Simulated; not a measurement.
Reaction (ligand exchange at a Zn–C bond): `[CH3][Zn][CH]=N` + `S[Si](Cl)(Cl)Cl` → `[CH3][Zn][S][Si](Cl)(Cl)Cl` + `C=N`

Gas-phase electronic energies from the program, PBE0-D4/def2-TZVP geometries. CBS: MP2 limit from def2 TZ/QZ plus the TZ coupled-cluster correction, frozen cores. This one scheme is used for every species. DFT in def2-TZVPP. Scalar relativity is left out up to krypton. One conformer a species, not always the lowest. Close contacts that the SMILES don't draw, and that count in the energies: Cl···Zn 2.90 Å in `[CH3][Zn][S][Si](Cl)(Cl)Cl`.

`[CH3][Zn][CH]=N`:

Cartesian coordinates in Å:
```
C -1.688 0.394 1.004
Zn -0.035 0.255 -0.002
C 1.639 0.046 -1.016
N 2.244 -1.043 -1.285
H -1.522 0.903 1.957
H -2.103 -0.594 1.218
H -2.437 0.960 0.445
H 2.146 0.936 -1.416
H 1.756 -1.856 -0.904
```

`S[Si](Cl)(Cl)Cl`:

Z-matrix (Å, degrees):
```
Si
Cl 1 2.027
Cl 1 2.033 2 109.6
S 1 2.105 2 106.1 3 121.4
Cl 1 2.033 2 109.6 3 -117.3
H 4 1.346 1 93.0 2 180.0
```

`[CH3][Zn][S][Si](Cl)(Cl)Cl`:

```xyz
10

C     0.881   -1.769   -1.533
Zn   -0.009   -0.963   -0.020
S    -1.099   -0.358    1.815
Si   -0.829    1.660    1.443
Cl   -2.579    2.672    1.210
Cl    0.227    2.608    2.901
Cl    0.239    1.914   -0.320
H     0.837   -2.858   -1.480
H     1.928   -1.461   -1.555
H     0.405   -1.444   -2.460
```

`C=N`:

```xyz
5

C    -0.073    0.027   -0.382
N     0.623    0.257    0.643
H    -1.012   -0.540   -0.389
H     0.266    0.411   -1.346
H     0.196   -0.155    1.474
```

CCSD(T)/CBS gives -1.65 eV.

Q: Another level gave -1.71 eV. Which?
A. CCSD/def2-TZVPP
B. PBE/def2-TZVPP
C. HF/def2-TZVPP
D. MP2/def2-TZVPP

A: C. HF/def2-TZVPP -1.71, CCSD/def2-TZVPP -1.57, PBE -1.44, MP2/def2-TZVPP -1.62 eV.

Largest T1 diagnostic among the species: 0.015.

In def2-TZVPP, CCSD(T) changes the Hartree–Fock value by +0.14 eV (the triples alone add +0.00 eV) and MP2 changes it by +0.09 eV. The D4 term adds −0.09 eV with B3LYP and −0.05 eV with PBE0; it sums over pairs of atoms, weighted by their polarisabilities, and B3LYP, whose exchange is more repulsive, gets the larger term.

B3LYP here is the variant with VWN-RPA as its local correlation; programs differ in this.

CCSD(T)/CBS has its own doubt, a few kJ/mol, so smaller differences from it don't rank the levels.

Wall times of runs on species here (5 to 10 atoms): PBE0-D4/def2-TZVPP single point (4 runs), 0.8 to 3.7 s each on 2 to 4 threads, plus one NVIDIA H100 GPU for one of the runs; PBE0-D4/def2-TZVP relaxation (4 runs), 8.5 to 50 s each on 2 to 4 threads, plus one NVIDIA H100 GPU for one of the runs; CCSD(T)/def2-TZVPP single point (2 runs), 2.5 to 81 s each on 2 to 4 threads; PBE0-D4/def2-TZVP vibrational analysis (3 runs), 11 s to 2.1 min each on 2 to 4 threads, plus one NVIDIA H100 GPU for one of the runs. They ran on various AMD EPYC and Arm Neoverse processors (where recorded). Some hosts and some GPUs were shared, and the program was a development build.
